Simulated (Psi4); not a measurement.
CH₃BO, charge -1, doublet, at a GFN2-xTB geometry (a state made from the parent by changing its charge; the spin is typed, not shown lowest) (a gas-phase anion, which may not be bound at this level); B3LYP/def2-SV(P) (Psi4 1.11).

The Psi4 input:
```
memory 2 GB

molecule mol {
-1 2
B    -1.231683   -0.143552   -0.448305
H    -1.756821   -0.547126    0.580141
H    -1.614569    0.983356   -0.714177
H    -1.477451   -0.891026   -1.381490
O     1.108988    0.142075    0.677428
C     0.355892    0.005992   -0.277062
}

set {
  basis def2-sv(p)
  reference uks
  damping_percentage 20
}

energy('b3lyp')
print_variables()
```

**Question.** Write the output that Psi4 gives for this input, abridged.

**Answer.** 
```
   => Loading Basis Set <=

    Name: DEF2-SV(P)
    Role: ORBITAL
    Keyword: BASIS

         ---------------------------------------------------------
                                   SCF
               by Justin Turney, Rob Parrish, Andy Simmonett
                          and Daniel G. A. Smith
                              UKS Reference
         ---------------------------------------------------------

  ==> Geometry <==

    Molecular point group: c1
    Full point group: C1

    Geometry (in Angstrom), charge = -1, multiplicity = 2:

       Center              X                  Y                   Z               Mass
    ------------   -----------------  -----------------  -----------------  -----------------
         B           -1.316439367839    -0.150823845330    -0.473234926321    11.009305360000
         H           -1.841577367839    -0.554397845330     0.555211073679     1.007825032230
         H           -1.699325367839     0.976084154670    -0.739106926321     1.007825032230
         H           -1.562207367839    -0.898297845330    -1.406419926321     1.007825032230
         O            1.024231632161     0.134803154670     0.652498073679    15.994914619570
         C            0.271135632161    -0.001279845330    -0.301991926321    12.000000000000

  Running in c1 symmetry.

  Rotational constants: A =      2.62201  B =      0.29601  C =      0.28391 [cm^-1]
  Rotational constants: A =  78605.85109  B =   8874.13659  C =   8511.45714 [MHz]
  Nuclear repulsion =   54.183375976057050

  Charge       = -1
  Multiplicity = 2
  Electrons    = 23
  Nalpha       = 12
  Nbeta        = 11

  ==> Algorithm <==

  SCF Algorithm Type is DF.
  DIIS enabled.
  MOM disabled.
  Fractional occupation disabled.
  Guess Type is SAD.
  Energy threshold   = 1.00e-06
  Density threshold  = 1.00e-06
  Integral threshold = 1.00e-12

  ==> Primary Basis <==

  Basis Set: DEF2-SV(P)
    Blend: DEF2-SV(P)
    Number of shells: 24
    Number of basis functions: 48
    Number of Cartesian functions: 51
    Spherical Harmonics?: true
    Max angular momentum: 2

  ==> DFT Potential <==

   => LibXC <=

    Version 7.1.2
    S. Lehtola, C. Steigemann, M. J. T. Oliveira, and M. A. L. Marques,  SoftwareX 7, 1–5 (2018) (10.1016/j.softx.2017.11.002)

   => Composite Functional: B3LYP <=

    B3LYP Hyb-GGA Exchange-Correlation Functional

    P. J. Stephens, F. J. Devlin, C. F. Chabalowski, and M. J. Frisch,  J. Phys. Chem. 98, 11623 (1994) (10.1021/j100096a001)

    Deriv               =              1
    GGA                 =           TRUE
    Meta                =          FALSE

    Exchange Hybrid     =           TRUE
    MP2 Hybrid          =          FALSE

   => Exchange Functionals <=

    0.0800   Slater exchange
    0.7200         Becke 88

   => Exact (HF) Exchange <=

    0.2000               HF

   => Correlation Functionals <=

    0.1900   Vosko, Wilk & Nusair (VWN5_RPA)
    0.8100   Lee, Yang & Parr

   => LibXC Density Thresholds  <==

    XC_HYB_GGA_XC_B3LYP:  1.00E-15

   => Molecular Quadrature <=

    Radial Scheme          =       TREUTLER
    Pruning Scheme         =           NONE
    Nuclear Scheme         =       TREUTLER

    Blocking Scheme        =         OCTREE
    BS radius alpha        =              1
    Pruning alpha          =              1
    Radial Points          =             75
    Spherical Points       =            302
    Total Points           =         130488
    Total Blocks           =           1032
    Max Points             =            256
    Max Functions          =             48
    Weights Tolerance      =       1.00E-15

   => Loading Basis Set <=

    Name: (DEF2-SV(P) AUX)
    Role: JKFIT
    Keyword: DF_BASIS_SCF

  ==> Integral Setup <==

  SCF_SUBTYPE=INCORE selected. In-core MEM_DF algorithm will be used.
  Using in-core AOs.

  ==> MemDFJK: Density-Fitted J/K Matrices <==

    J tasked:                   Yes
    K tasked:                   Yes
    wK tasked:                   No
    Algorithm:                 Core
    Schwarz Cutoff:           1E-12
    Mask sparsity (%):       0.0868
    Fitting Condition:        1E-10

   => Auxiliary Basis Set <=

  Basis Set: (DEF2-SV(P) AUX)
    Blend: DEF2-UNIVERSAL-JKFIT
    Number of shells: 93
    Number of basis functions: 281
    Number of Cartesian functions: 331
    Spherical Harmonics?: true
    Max angular momentum: 4

  Minimum eigenvalue in the overlap matrix is 3.9146512493E-03.
  Reciprocal condition number of the overlap matrix is 8.0660166288E-04.
    Using symmetric orthogonalization.

  ==> Pre-Iterations <==

  SCF Guess: Superposition of Atomic Densities via on-the-fly atomic UHF (no occupation information).

   -------------------------
    Irrep   Nso     Nmo
   -------------------------
     A         48      48
   -------------------------
    Total      48      48
   -------------------------

  ==> Iterations <==

                           Total Energy        Delta E     RMS |[F,P]|

   @DF-UKS iter SAD:  -139.09197538830608   -1.39092e+02   0.00000e+00
   @DF-UKS iter   1:  -139.62087775370068   -5.28902e-01   1.23571e-02 DIIS/ADIIS
   @DF-UKS iter   2:  -139.66396879908831   -4.30910e-02   1.18191e-02 DIIS/ADIIS/DAMP=20%
   @DF-UKS iter   3:  -139.36269338640349    3.01275e-01   2.81446e-03 DIIS/ADIIS/DAMP=20%
   @DF-UKS iter   4:  -139.80257572734754   -4.39882e-01   1.12255e-03 DIIS/ADIIS/DAMP=20%
   @DF-UKS iter   5:  -139.83677789045908   -3.42022e-02   4.68391e-04 DIIS/ADIIS/DAMP=20%
   @DF-UKS iter   6:  -139.83654820005697    2.29690e-04   1.07158e-04 DIIS/ADIIS/DAMP=20%
   @DF-UKS iter   7:  -139.84881756468391   -1.22694e-02   2.58507e-05 DIIS/DAMP=20%
   @DF-UKS iter   8:  -139.85298753162118   -4.16997e-03   1.52880e-05 DIIS/DAMP=20%
   @DF-UKS iter   9:  -139.85355929646076   -5.71765e-04   9.17608e-06 DIIS/DAMP=20%
   @DF-UKS iter  10:  -139.85374576189287   -1.86465e-04   4.98507e-06 DIIS/DAMP=20%
   @DF-UKS iter  11:  -139.85386927630461   -1.23514e-04   2.51236e-06 DIIS/DAMP=20%
   @DF-UKS iter  12:  -139.85388122029715   -1.19440e-05   1.06314e-06 DIIS/DAMP=20%
   @DF-UKS iter  13:  -139.85388065980021    5.60497e-07   2.99587e-07 DIIS/DAMP=20%
  Energy and wave function converged.

  ==> Post-Iterations <==

   Electrons on quadrature grid:
      Nalpha   =   11.9999989159 ; deviation = -1.084e-06
      Nbeta    =   10.9999975900 ; deviation = -2.410e-06
      Ntotal   =   22.9999965059 ; deviation = -3.494e-06

   @Spin Contamination Metric:   2.308571078E-03
   @S^2 Expected:                7.500000000E-01
   @S^2 Observed:                7.523085711E-01
   @S   Expected:                5.000000000E-01
   @S   Observed:                5.000000000E-01

    Orbital Energies [Eh]
    ---------------------

    Alpha Occupied:

[...]
    Alpha Virtual:

[...]
    Beta Occupied:

[...]
    Beta Virtual:

[...]
      48A      3.780127

    Final Occupation by Irrep:
              A
    DOCC [    11 ]
    SOCC [     1 ]
    NA   [    12 ]
    NB   [    11 ]

  @DF-UKS Final Energy:  -139.85388065980021

   => Energetics <=

    Nuclear Repulsion Energy =             54.1833759760570501
    One-Electron Energy =                -301.8577547279519422
    Two-Electron Energy =                 123.4659326967864956
    DFT Exchange-Correlation Energy =     -15.6454346046918218
    Empirical Dispersion Energy =           0.0000000000000000
    VV10 Nonlocal Energy =                  0.0000000000000000
    Total Energy =                       -139.8538806598002111

  UHF NO Occupations:
  HONO-2 :   10  A 1.9997319
  HONO-1 :   11  A 1.9993457
  HONO-0 :   12  A 1.0000000
  LUNO+0 :   13  A 0.0006543
  LUNO+1 :   14  A 0.0002681
  LUNO+2 :   15  A 0.0001091
  LUNO+3 :   16  A 0.0000493

Computation Completed

Properties will be evaluated at   0.000000,   0.000000,   0.000000 [a0]

Properties computed using the SCF density matrix

 Multipole Moments:

 ------------------------------------------------------------------------------------
     Multipole            Electronic (a.u.)      Nuclear  (a.u.)        Total (a.u.)
 ------------------------------------------------------------------------------------

 L = 1.  Multiply by 2.5417464519 to convert [e a0] to [Debye]
 Dipole X            :          4.6383474           -3.5236591            1.1146883
 Dipole Y            :          0.4431472           -0.3023271            0.1408201
 Dipole Z            :          1.4306475           -1.0364342            0.3942133
 Magnitude           :                                                    1.1906991

 ------------------------------------------------------------------------------------

  Variable Map:
  ----------------------------------------------------------------------------
[...]
  Array Variable Map:
  ----------------------------------------------------------------------------
[...]
[...]
```
